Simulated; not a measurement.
Other settings, tried on ZnMe(CN) (C2H3NZn).

```yaml
crystal:
  periodic: [false, false, false]
  atoms:
    - {symbol: Zn, position_ang: [0.000993, 0.005771, -0.556172]}
    - {symbol: C, position_ang: [-0.002425, -0.014564, 1.378177]}
    - {symbol: H, position_ang: [0.774930, 0.656348, 1.777108]}
    - {symbol: H, position_ang: [0.192489, -1.029933, 1.758420]}
    - {symbol: H, position_ang: [-0.976732, 0.317624, 1.770505]}
    - {symbol: C, position_ang: [0.004371, 0.026155, -2.482483]}
    - {symbol: N, position_ang: [0.006364, 0.038599, -3.645555]}
basis:
  gaussian: {orbitals: STO-3G, nuclear_model: gaussian}
hamiltonian: {xc: {name: r2SCAN0}}
scf: {omitted_lower_state_checks: [starts]}
output: {forces: true}
```

```sh
$ dft run in.yaml --threads 4 --pin off --events-out ev --progress --plain --max-ram 3916MiB
```

Output, abridged:

```
Functional definition: r2SCAN0
402 factors; integrals over basis functions are off by at most 1.1e-3 eV
mean field evaluation 1: about -50523.2149 eV, gradient 2.5e2 eV
mean field evaluation 2: about -50677.4988 eV, gradient 1.4e2 eV
mean field evaluation 4: about -50349.6519 eV, gradient 3.8e2 eV
mean field evaluation 8: about -50705.8587 eV, gradient 1.2e2 eV
mean field evaluation 16: about -51419.5539 eV, gradient 1.4e1 eV
mean field evaluation 32: about -51419.5940 eV, gradient 4.6e-1 eV
mean field evaluation 64: about -51419.6138 eV, gradient 2.7e-5 eV
mean field -51419.61376649 eV, -1889.6359524526 hartree, gradient 4.1e-9 eV, S^2 0.000000; 0 other end points of the search recorded, 0 dependent functions left out
reference -51419.61377046 eV, -1889.6359525984 hartree; 26, 26 occupied and 10, 10 virtual orbitals, 402 factors
Total energy: -51419.61377046 eV, -1889.6359525984 hartree
Atom 0 at     0.000993     0.005771    -0.556172 Å, force     0.016825     0.020661    -0.646417 eV/Å
Atom 1 at    -0.002425    -0.014564     1.378177 Å, force    -0.040665     0.000435    -3.986496 eV/Å
Atom 2 at     0.774930     0.656348     1.777108 Å, force    -0.280781    -0.242613    -0.117456 eV/Å
Atom 3 at     0.192489    -1.029933     1.758420 Å, force    -0.063753     0.387592    -0.064968 eV/Å
Atom 4 at    -0.976732     0.317624     1.770505 Å, force     0.373991    -0.117067    -0.069457 eV/Å
Atom 5 at     0.004371     0.026155    -2.482483 Å, force    -0.016812    -0.095954     8.946473 eV/Å
Atom 6 at     0.006364     0.038599    -3.645555 Å, force     0.011195     0.046945    -4.061678 eV/Å
Dipole moment:    -0.007003    -0.013516     0.817054 e Å
Checks for a lower state left out: starts
```

Run time 15 s (4 threads of Intel Xeon on a shared host).
